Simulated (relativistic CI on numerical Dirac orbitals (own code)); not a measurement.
# Electric-dipole lines of Ds VIII

Computed by Dirac-Coulomb-Breit CI, separate exchange-only KLI orbitals for each configuration, a model potential for QED, unscaled Slater integrals (own radial code, finite nucleus).

CI space (outside the closed core [Xe] 4f14 5d10 5f14 6s2): 6p6.6d3, 6p6.6d2.7s, 6p6.6d2.6f, 6p6.6d.7s.7p, 6p6.6d2.7p, 6p5.6d4, 6p6.6d.6f.7s, 6p6.6d2.6g, 6p6.6d2.7d, 6p6.6d2.8s, 6p6.6d.7s2, 6p6.6f.7s2, 6p6.7s2.7p, 6p6.6g.7s2, 6p6.7s2.7d, 6p6.6d.6f2, 6p6.6f2.7s, 6p6.6f3, 6p6.6f2.7p, 6p6.6f2.6g, 6p6.6f2.7d, 6p6.6d.7p2, 6p6.7s.7p2, 6p6.6f.7p2, 6p6.7p3, 6p6.6g.7p2, 6p6.7p2.7d, 6p6.6d.5g.7s, 6p6.5g.7s2, 6p6.5g.6f.7s, 6p6.5g.7s.7p, 6p6.5g.6g.7s, 6p6.5g.7s.7d, 6p6.6d.6f.7p, 6p6.6f.7s.7p, 6p6.6f.6g.7p, 6p6.6f.7p.7d, 6p6.6d.5g2, 6p6.5g2.7s, 6p6.5g2.6f, 6p6.5g2.7p, 6p6.5g2.6g, 6p6.5g2.7d. Double excitations out of closed p, d and f shells are left out; levels of such configurations are missing from the list, as are those of other unlisted configurations, and high levels can miss mixing partners. These lack a partner that the ground configuration has and come out too high: 6p6.6d2.8s.

```csv
λ vac (Å),Lower,Upper,A (s⁻¹),log gf,S velocity/length
279.63,6p6.6d3 2G_9/2 [6],6p6.6d2.6f 2H°_11/2 [164],2.30e+10,0.51,0.87
288.44,6p6.6d3 4F_9/2 [9],6p6.6d2.6f 4G°_11/2 [191],3.57e+10,0.73,0.81
288.66,6p6.6d3 2G_9/2 [6],6p6.6d2.6f 2H°_11/2 [141],1.05e+10,0.20,0.81
289.70,6p6.6d3 4P_3/2 [3],6p6.6d2.6f 4D°_5/2 [124],1.52e+10,0.06,0.90
289.98,6p6.6d3 4F_3/2 [1],6p6.6d2.6f 2F°_5/2 [98],1.84e+10,0.14,0.91
290.41,6p6.6d3 2G_9/2 [6],6p6.6d2.6f 2G°_9/2 [137],1.04e+10,0.12,0.94
291.07,6p6.6d3 2G_7/2 [8],6p6.6d2.6f 2H°_9/2 [175],2.93e+10,0.57,0.82
291.08,6p6.6d3 2G_9/2 [6],6p6.6d2.6f 4G°_11/2 [135],9.97e+09,0.18,0.86
291.38,6p6.6d3 4F_5/2 [2],6p6.6d2.6f 2G°_7/2 [110],9.16e+09,-0.03,0.86
291.42,6p6.6d3 4F_3/2 [1],6p6.6d2.6f 4G°_5/2 [94],1.36e+10,0.02,0.89
292.01,6p6.6d3 4F_5/2 [2],6p6.6d2.6f 4G°_7/2 [109],8.82e+09,-0.04,0.89
292.35,6p6.6d3 4F_7/2 [4],6p6.6d2.6f 4G°_9/2 [122],1.61e+10,0.32,0.85
298.50,6p6.6d3 4F_9/2 [9],6p6.6d2.6f 2H°_11/2 [164],1.01e+10,0.21,0.77
310.82,6p6.6d3 4F_5/2 [2],6p6.6d2.6f 4H°_7/2 [93],1.50e+10,0.24,0.82
316.67,6p6.6d3 4F_7/2 [4],6p6.6d2.6f 4H°_9/2 [97],9.92e+09,0.17,0.83
319.67,6p6.6d3 2G_9/2 [6],6p6.6d2.6f 4I°_11/2 [96],8.90e+09,0.21,0.83
423.60,6p6.6d3 4F_9/2 [9],6p6.6d2.7p 4D°_7/2 [66],1.09e+10,0.37,0.80
427.66,6p6.6d3 2G_9/2 [17],6p6.6d2.7p 2G°_9/2 [80],9.57e+09,0.42,0.78
431.25,6p6.6d3 2H_11/2 [12],6p6.6d2.7p 2G°_9/2 [72],1.42e+10,0.60,0.81
436.97,6p6.6d3 4F_7/2 [4],6p6.6d2.7p 2F°_5/2 [54],7.73e+09,0.12,0.78
438.16,6p6.6d3 2G_9/2 [6],6p6.6d2.7p 2G°_7/2 [56],9.99e+09,0.36,0.79
507.02,6p6.6d2.7p 4G°_5/2 [35],6p6.6d2.7d 4H_7/2 [130],1.64e+10,0.70,0.90
512.23,6p6.6d2.7p 4G°_7/2 [40],6p6.6d2.7d 4H_9/2 [193],1.29e+10,0.71,0.89
533.13,6p6.6d3 2G_9/2 [6],6p6.6d2.7p 2H°_9/2 [44],4.14e+09,0.25,0.59
535.27,6p6.6d3 4F_3/2 [1],6p6.6d2.7p 2D°_3/2 [37],7.51e+09,0.11,0.60
589.61,6p6.6d2.7s 4F_7/2 [23],6p6.6d2.7p 4G°_9/2 [61],9.17e+09,0.68,0.87
590.27,6p6.6d2.7s 4F_9/2 [26],6p6.6d2.7p 4G°_11/2 [71],9.69e+09,0.78,0.84
591.26,6p6.6d2.7s 2G_9/2 [31],6p6.6d2.7p 2H°_11/2 [81],9.44e+09,0.77,0.81
602.71,6p6.6d2.7s 4F_5/2 [19],6p6.6d2.7p 2G°_7/2 [56],7.39e+09,0.51,0.91
788.28,6p6.6d2.7p 2G°_7/2 [56],6p6.6d2.7d 4H_9/2 [162],8.06e+09,0.88,0.82
```

Terms are leading LS components. Brackets give the number of a level in order of energy, since labels repeat. The list gives strong lines, with weight on those to low levels, among the lowest 200 of 2701 levels, so that lines to higher ones, which can be the strongest, are missing. Levels whose partners in the same complex of configurations lie outside the list can be far off, and so can their lines. Rates are taken at the computed energies, electric ones in the length gauge. A velocity-to-length ratio far from 1 marks an uncertain rate.

At this charge configurations can still be misplaced by up to about 7 % of their energy. Terms inside the open d or f shell come out 10 to 20 % too wide with unscaled integrals. Levels and lines within the n = 5 or 6 shells can be off by up to 10 % or somewhat more, and those that change n by about 2 %, since core polarisation is missing.

LS names give the leading component of a level, which can be under half, so a name can repeat, a term be missing and a line seem to break the LS rules.

The calculation behind this took 6.4 s of wall time on one thread of Arm Neoverse V2. The host was shared with other jobs, which can slow a run.
